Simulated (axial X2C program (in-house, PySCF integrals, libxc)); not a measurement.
Spin–orbit effects along a row: molecules with Be, PBE0

All values come from calculations with an in-house relativistic program for diatomic molecules, spin-free (one-electron X2C) or two-component (2c: spin–orbit coupling with atomic mean-field Coulomb and Gaunt terms, which also bring small scalar terms), in Dyall basis sets with cores contracted in-house; open shells are unrestricted.

Basis sets: At dyall-cv3z, Ba dyall-cv3z, Be dyall-cv3z, Be dyall-v3z, Cs dyall-cv3z, Hg dyall-v3z, Pb dyall-cv3z, Pt dyall-cv3z.

```
molecule   spin-free state  Re (Å)  ωe (cm⁻¹)  De (eV)  2c state  Re 2c (Å)  ωe 2c (cm⁻¹)  De 2c (eV)
    CsBe  M_S = 1/2, Λ = 0   3.722      143.0     0.29   Ω = 1/2      3.720         143.1        0.29
    BeBa    M_S = 1, Λ = 1   3.000      298.9      n/a     Ω = 2      3.001         298.9         n/a
    BePt    M_S = 0, Λ = 0   1.870      799.5     3.34     Ω = 0      1.871         798.5        3.04
    BeHg    M_S = 0, Λ = 0   2.895      121.6     0.10     Ω = 0      2.847         129.0        0.11
    BePb    M_S = 1, Λ = 0   2.394      418.6     1.18     Ω = 0      2.528         298.5        0.57
    BeAt  M_S = 1/2, Λ = 0   2.269      565.9     2.59   Ω = 1/2      2.295         531.1        1.83
```

Question: Work out the shifts from the spin-free to the two-component result.

Answer: 

```json
{"molecule": "CsBe", "2c state": "Ω = 1/2", "ΔRe (Å)": "-0.002", "Δωe (cm⁻¹)": "0.1", "ΔDe (eV)": "0.00"}
{"molecule": "BeBa", "2c state": "Ω = 2", "ΔRe (Å)": "0.001", "Δωe (cm⁻¹)": "0.0", "ΔDe (eV)": "n/a"}
{"molecule": "BePt", "2c state": "Ω = 0", "ΔRe (Å)": "0.001", "Δωe (cm⁻¹)": "-1.0", "ΔDe (eV)": "-0.30"}
{"molecule": "BeHg", "2c state": "Ω = 0", "ΔRe (Å)": "-0.048", "Δωe (cm⁻¹)": "7.4", "ΔDe (eV)": "0.01"}
{"molecule": "BePb", "2c state": "Ω = 0", "ΔRe (Å)": "0.134", "Δωe (cm⁻¹)": "-120.1", "ΔDe (eV)": "-0.61"}
{"molecule": "BeAt", "2c state": "Ω = 1/2", "ΔRe (Å)": "0.026", "Δωe (cm⁻¹)": "-34.8", "ΔDe (eV)": "-0.76"}
```

Shifts of one unit in the last digit are rounding.

Each entry is the lowest single determinant of a limited PBE0 search at one distance. De goes to single-determinant-based atoms at the same level (for ions the charge split of lowest energy) and is withheld (n/a) where an atom does not fit its ground term or J level. Main or longest-lived isotopes. One determinant is a doubtful description, or other states lie close, for BeBa, BePb; these need not be ground states, and all values refer to the states named. Some open-shell Ω = 0 determinants are out of reach, so the Ω given for BeBa need not be the lowest component. With several unpaired electrons the Ω given is that of one determinant, not necessarily of the lowest component. The functionals have no current term, which raises determinants with orbital currents.

Timing: 12 timed runs behind this (inputs of 2 atoms) took 4.6 to 14 s of wall time each (median 7.2 s), on 1 to 2 threads of various Arm Neoverse processors. The hosts were shared, so the times are rough.
